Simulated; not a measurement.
Values are calculated unless marked as measured or tabulated.
All-electron atom: Cu24+ in [He] 2p1 3s2 (not the ground configuration). Code: a radial shooting solver on a logarithmic mesh with Libxc functionals. Model: scalar-relativistic Kohn-Sham, PBE, spin-unpolarised, spherical densities, finite nucleus; Fermi nuclear charge, rms radius 3.8823 fm.

Normalised radial functions P(r) = r R(r), r in bohr:

r,1s,3p
0.003701,1.0838,0.0070
0.004593,1.3044,0.0105
0.005701,1.5600,0.0156
0.007075,1.8515,0.0233
0.008781,2.1764,0.0346
0.0109,2.5281,0.0511
0.01353,2.8938,0.0750
0.01679,3.2525,0.1092
0.02083,3.5741,0.1573
0.02586,3.8192,0.2235
0.03235,3.9440,0.3156
0.04015,3.8938,0.4300
0.04983,3.6446,0.5687
0.06185,3.1935,0.7236
0.07676,2.5790,0.8745
0.09526,1.8827,0.9846
0.1182,1.2129,0.9992
0.1467,0.6694,0.8541
0.1821,0.3049,0.4981
0.226,0.1094,-0.0660
0.2805,0.0292,-0.7418
0.3482,0.0054,-1.3389
0.4356,0.0006,-1.6353
0.5406,0.0000,-1.4872
0.6709,0.0000,-1.0259
0.8327,0.0000,-0.5231
1.033,0.0000,-0.1867
1.283,0.0000,-0.0433
1.592,0.0000,-0.0059

1s: eigenvalue -10571.8 eV, 0 radial nodes, <r> = 0.0518 bohr, 90 % of the charge inside 0.0924 bohr. 3p (empty): eigenvalue -985.00 eV, 1 radial node at r = 0.221 bohr, <r> = 0.472 bohr, 90 % of the charge inside 0.695 bohr.

Run time: the run behind this took 0.04 s (wall time) on one thread (processor not recorded).
